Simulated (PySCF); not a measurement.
norbornene (C$_{7}$H$_{10}$), singlet, geometry from GFN2-xTB. Base run: HF/STO-3G (PySCF).

The PySCF input:
```python
from pyscf import gto, scf

mol = gto.Mole()
mol.atom = '''
    C     1.32272087    0.39661170   -0.60874745
    C     0.65583113    1.35910106    0.01395122
    C    -0.43951356    0.70426990    0.81546597
    C    -1.46376090    0.19257323   -0.22539064
    C    -0.68939898   -0.92502547   -0.94843992
    C     0.68183838   -0.91412254   -0.23158024
    C     0.24857962   -0.60772382    1.20556367
    H     2.12640607    0.49233259   -1.31606908
    H     0.78895133    2.42261564   -0.06724000
    H    -0.87275457    1.30119303    1.61455339
    H    -1.77485822    0.98803604   -0.90137047
    H    -2.34972375   -0.19703434    0.27552267
    H    -0.58178691   -0.73386547   -2.01538361
    H    -1.17515213   -1.89223615   -0.82121665
    H     1.28069447   -1.80677471   -0.39619861
    H     1.09152160   -0.45950682    1.87923150
    H    -0.43107726   -1.34886421    1.62323525
'''
mol.basis = 'sto-3g'
mol.verbose = 4
mol.symmetry = True
mol.build()

mf = scf.RHF(mol)
mf.kernel()
mf.analyze()
```

Variants of this job, named by their change:

```tsv
change	ΔE vs base (mEh)	point group used	SCF cycles
base	0.000	Cs	8
symmetry = off	0.000	C1	8
irrep_nelec = A':34 A":18	1389.7	Cs	26
irrep_nelec = A':30 A":22	592.6	Cs	12
```
